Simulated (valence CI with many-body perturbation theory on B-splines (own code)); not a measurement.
## E1 transitions of Cm XCI

Method: valence CI with perturbative core correlation (CI+MBPT): four valence electrons over a frozen Dirac-Fock core [He], radial functions for each j: 11 s, 11 p, 10 d, 8 f, 5 g, 2 h, with the one-electron correlation potential Σ1 (screened to all orders), the two-electron term Σ2, the three-electron term Σ3, Breit, model QED; selected single and double excitations, second order for the rest, scaled by the run's own slope (own B-spline code, finite nucleus).

The last digits are not significant, and no measured levels were compared; by estimate large intervals hold to a few tenths of a per cent, small ones and those within an open d or f shell to about a per cent. Among the levels kept, up to 990 cm⁻¹ of a level comes from second order outside the variational space, and about a tenth of that is noise between levels of different J, which matters for small intervals.

Lines 201 to 250 of 583 in falling wavelength, among levels below 28922 eV, chosen from the strongest by gf and those to the six lowest levels. Wavelengths and rates use the calculated energies. Electric multipoles are in the length gauge, E1 and E2 with the static RPA response of the core. Weak lines are less certain than strong ones. Lines between different terms over intervals too small for the method are left out, as are lines whose strength nearly cancels. The highest levels of a list are the least certain.

Levels are named by their leading jj configuration (3d3/2^4 stands for four electrons in 3d with j = 3/2), which in mixed levels can hold well under half, so a name can repeat and another be missing. Letters in brackets count levels of one name in rising energy.

| λ vac (Å) | Upper | Lower | A (s⁻¹) | S (a.u.) |
| --- | --- | --- | --- | --- |
| 2.269 | (2p1/2^2 2p3/2^2) J=2 | (2s 2p1/2^2 2p3/2) J=1 | 1.39e+14 | 3.99e-03 |
| 2.268 | (2s 2p3/2^3) J=2 | (2s^2 2p3/2^2) J=2 | 1.44e+14 | 4.15e-03 |
| 2.267 | (2p1/2 2p3/2^3) J=1 | (2s 2p1/2 2p3/2^2) J=1 [b] | 4.77e+13 | 8.22e-04 |
| 2.264 | (2p1/2 2p3/2^3) J=1 | (2s 2p1/2 2p3/2^2) J=2 [b] | 3.96e+13 | 6.81e-04 |
| 2.263 | (2p1/2 2p3/2^3) J=1 | (2s 2p1/2 2p3/2^2) J=1 [a] | 2.15e+14 | 3.69e-03 |
| 2.261 | (2p1/2 2p3/2^3) J=2 | (2s 2p1/2 2p3/2^2) J=1 [b] | 5.63e+13 | 1.61e-03 |
| 2.258 | (2p1/2 2p3/2^3) J=2 | (2s 2p1/2 2p3/2^2) J=2 [b] | 2.64e+14 | 7.51e-03 |
| 2.257 | (2p1/2^2 2p3/2 3s) J=1 | (2s 2p1/2^2 3s) J=0 | 1.00e+14 | 1.70e-03 |
| 2.257 | (2s 2p1/2 2p3/2 3p3/2) J=3 [c] | (2s^2 2p1/2 3p3/2) J=2 | 1.08e+14 | 4.27e-03 |
| 2.257 | (2p1/2 2p3/2^3) J=2 | (2s 2p1/2 2p3/2^2) J=1 [a] | 4.00e+13 | 1.13e-03 |
| 2.256 | (2s 2p1/2 2p3/2 3d5/2) J=4 [c] | (2s^2 2p1/2 3d5/2) J=3 | 6.38e+13 | 3.25e-03 |
| 2.255 | (2s 2p1/2 2p3/2 3d3/2) J=1 [c] | (2s^2 2p1/2 3d3/2) J=1 | 3.18e+13 | 5.40e-04 |
| 2.255 | (2p1/2^2 2p3/2 3p3/2) J=1 | (2s 2p1/2^2 3p3/2) J=1 | 1.07e+14 | 1.82e-03 |
| 2.254 | (2s 2p3/2^3) J=1 | (2s^2 2p3/2^2) J=0 | 9.42e+13 | 1.60e-03 |
| 2.254 | (2p1/2^2 2p3/2 3p3/2) J=3 | (2s^2 2p1/2 3d5/2) J=2 | 7.22e+13 | 2.86e-03 |
| 2.254 | (2s 2p1/2 2p3/2 3p3/2) J=2 [c] | (2s^2 2p1/2 3p3/2) J=1 | 1.79e+14 | 5.07e-03 |
| 2.254 | (2s 2p1/2 2p3/2 3d5/2) J=3 [c] | (2s 2p1/2^2 3p3/2) J=2 | 9.96e+13 | 3.94e-03 |
| 2.253 | (2p3/2^4) J=0 | (2s 2p3/2^3) J=1 | 5.84e+14 | 3.30e-03 |
| 2.253 | (2p1/2^2 2p3/2 3d5/2) J=2 | (2s 2p1/2^2 3d5/2) J=2 | 9.34e+13 | 2.64e-03 |
| 2.253 | (2s 2p1/2 2p3/2 3d5/2) J=2 [c] | (2s^2 2p1/2 3d5/2) J=2 | 3.20e+13 | 9.04e-04 |
| 2.253 | (2p1/2^2 2p3/2 3d5/2) J=4 | (2s 2p1/2^2 3d5/2) J=3 | 4.96e+13 | 2.52e-03 |
| 2.251 | (2s 2p1/2 2p3/2 3d5/2) J=3 [d] | (2s^2 2p1/2 3d5/2) J=2 | 2.76e+13 | 1.09e-03 |
| 2.250 | (2p1/2 2p3/2^3) J=1 | (2s 2p1/2 2p3/2^2) J=0 | 4.76e+13 | 8.03e-04 |
| 2.249 | (2s^2 2p3/2 3d5/2) J=3 | (2s^2 2p1/2 3p3/2) J=2 | 7.42e+13 | 2.92e-03 |
| 2.249 | (2s 2p1/2 2p3/2 3d5/2) J=1 [c] | (2s^2 2p1/2 3d5/2) J=2 | 9.85e+13 | 1.66e-03 |
| 2.249 | (2p1/2^2 2p3/2 3p3/2) J=3 | (2s^2 2p1/2 3d5/2) J=3 | 2.69e+13 | 1.06e-03 |
| 2.249 | (2s 2p1/2 2p3/2 3d3/2) J=2 [c] | (2s^2 2p1/2 3d3/2) J=2 | 1.88e+14 | 5.28e-03 |
| 2.249 | (2p1/2^2 2p3/2 3d3/2) J=2 | (2s 2p1/2^2 3d3/2) J=2 | 7.65e+13 | 2.15e-03 |
| 2.248 | (2s 2p1/2 2p3/2 3d3/2) J=3 [c] | (2s^2 2p1/2 3d3/2) J=2 | 1.36e+14 | 5.36e-03 |
| 2.248 | (2s 2p1/2 2p3/2 3d3/2) J=2 [d] | (2s^2 2p1/2 3d3/2) J=1 | 1.42e+14 | 3.98e-03 |
| 2.248 | (2s 2p1/2 2p3/2 3p1/2) J=1 [b] | (2s^2 2p1/2 3p1/2) J=1 | 1.99e+14 | 3.35e-03 |
| 2.248 | (2s 2p1/2 2p3/2 3p1/2) J=0 | (2s^2 2p1/2 3p1/2) J=1 | 2.03e+14 | 1.14e-03 |
| 2.248 | (2s 2p1/2 2p3/2 3p1/2) J=2 [c] | (2s^2 2p1/2 3p1/2) J=1 | 1.84e+14 | 5.14e-03 |
| 2.248 | (2s 2p1/2 2p3/2 3s) J=1 [b] | (2s^2 2p1/2 3s) J=1 | 1.47e+14 | 2.47e-03 |
| 2.247 | (2s 2p1/2 2p3/2 3d3/2) J=1 [d] | (2s^2 2p1/2 3d3/2) J=1 | 1.60e+14 | 2.69e-03 |
| 2.247 | (2s^2 2p3/2 3d5/2) J=1 | (2s^2 2p1/2 3p3/2) J=2 | 4.15e+13 | 6.98e-04 |
| 2.247 | (2s 2p1/2 2p3/2 3s) J=0 | (2s^2 2p1/2 3s) J=1 | 2.03e+14 | 1.14e-03 |
| 2.247 | (2s 2p1/2 2p3/2 3p1/2) J=1 [c] | (2s^2 2p1/2 3p1/2) J=0 | 1.94e+14 | 3.25e-03 |
| 2.247 | (2p1/2^2 2p3/2 3d3/2) J=2 | (2s 2p1/2^2 3d3/2) J=1 | 5.91e+13 | 1.65e-03 |
| 2.246 | (2s 2p1/2 2p3/2 3s) J=1 [b] | (2s^2 2p1/2 3s) J=0 | 4.78e+13 | 8.01e-04 |
| 2.246 | (2p1/2^2 2p3/2 3p1/2) J=1 | (2s 2p1/2^2 3p1/2) J=0 | 9.66e+13 | 1.62e-03 |
| 2.246 | (2s 2p1/2 2p3/2 3d5/2) J=3 [d] | (2s^2 2p1/2 3d5/2) J=3 | 1.11e+14 | 4.33e-03 |
| 2.245 | (2p1/2^2 2p3/2 3d3/2) J=3 | (2s 2p1/2^2 3d3/2) J=2 | 1.01e+14 | 3.96e-03 |
| 2.245 | (2p1/2^2 2p3/2 3p1/2) J=2 | (2s 2p1/2^2 3p1/2) J=1 | 1.43e+14 | 3.99e-03 |
| 2.245 | (2p1/2^2 2p3/2 3p1/2) J=1 | (2s 2p1/2^2 3p1/2) J=1 | 4.87e+13 | 8.16e-04 |
| 2.244 | (2s 2p1/2 2p3/2 3p3/2) J=0 [b] | (2s^2 2p1/2 3p3/2) J=1 | 1.69e+14 | 9.42e-04 |
| 2.244 | (2p1/2^2 2p3/2 3d5/2) J=2 | (2s 2p1/2^2 3d5/2) J=3 | 3.13e+13 | 8.73e-04 |
| 2.243 | (2s 2p1/2 2p3/2 3d3/2) J=1 [c] | (2s^2 2p1/2 3d3/2) J=2 | 1.64e+14 | 2.75e-03 |
| 2.242 | (2s 2p1/2 2p3/2 3d5/2) J=2 [d] | (2s^2 2p1/2 3d5/2) J=3 | 1.75e+14 | 4.86e-03 |
| 2.242 | (2s 2p1/2 2p3/2 3p3/2) J=2 [d] | (2s^2 2p1/2 3p3/2) J=2 | 1.67e+14 | 4.65e-03 |

Cost: the calculation behind this took 2.2 min on one thread of Intel Xeon Platinum 8259CL (Skylake/Cascade Lake). The host was shared with other jobs, which can slow a run.
